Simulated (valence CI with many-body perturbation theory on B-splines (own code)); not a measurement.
Results of a calculation; reference values are marked as such.
Cm XXXII: what the settings do

Level of theory: valence CI with perturbative core correlation (CI+MBPT): five valence electrons over a frozen Dirac-Fock core [Kr] 4d10 4f14, radial functions for each j: 6 s, 6 p, 5 d, 3 f, 1 g, with the one-electron correlation potential Σ1 (screened to all orders), the two-electron term Σ2, the three-electron term Σ3, Breit, model QED; selected single and double excitations, second order for the rest, scaled by the run's own slope (own B-spline code, finite nucleus).

No measured spectrum was set against this ion. As an estimate, large intervals hold to a few tenths of a per cent, small ones and those within an open d or f shell to about a per cent. The list stops below the first excitations out of the core.

The reference run has the lowest level (5s^2 5p1/2^2 5p3/2) J=3/2 and an ionisation energy of 1011.11 eV. Its largest variational space holds 10000 state functions.

Levels are named by their leading jj configuration (3d3/2^4 stands for four electrons in 3d with j = 3/2), which in mixed levels can hold well under half, so a name can repeat and another be missing.

Changed runs:
A. selection threshold (hartree) 2e-08 → 1e-06; averaging of valence orbitals over low configurations on → off
B. shift of the energy in Σ1 (hartree) 0 → -10.8
C. Davidson tolerance 2e-05 → 0.001
D. logarithmic knot step 0.27 → 0.8 (bad on purpose)

Excitation energies of the reference run in cm⁻¹, and shifts in cm⁻¹:

| Level | Reference | A | B | C | D |
| --- | --- | --- | --- | --- | --- |
| (5s^2 5p1/2 5p3/2^2) J=3/2 | 709917 | +1.1 | -1399 | 0 | +15144 |
| (5s^2 5p1/2 5p3/2^2) J=5/2 | 738604 | +2.4 | -1405 | 0 | +14977 |
| (5s^2 5p1/2 5p3/2^2) J=1/2 | 775555 | +1.7 | -1413 | 0 | +14859 |
| (5s^2 5p1/2^2 5d3/2) J=3/2 | 941353 | +13 | -1865 | 0 | -27799 |
| (5s^2 5p1/2^2 5d5/2) J=5/2 | 1106690 | +17 | -2182 | 0 | -26759 |
| (5s 5p1/2^2 5p3/2^2) J=5/2 | 1320680 | +10 | -1505 | 0 | -18084 |
| (5s 5p1/2^2 5p3/2^2) J=1/2 | 1397470 | +7.5 | -1525 | 0 | -17955 |
| (5s 5p1/2^2 5p3/2^2) J=3/2 | 1405200 | +6.9 | -1562 | 0 | -17789 |
| (5s^2 5p3/2^3) J=3/2 | 1491190 | +2.5 | -2811 | 0 | +29858 |
| Ionisation energy (eV) | 1011.11 | +0.0011 | -0.41 | 0 | -3.28 |

No effect on these energies: C.

Run times: 5 timed runs behind this took 83 s to 2.3 min of wall time each (median 2.2 min), on one thread of Arm Neoverse N1. The hosts were shared, so the times are rough.
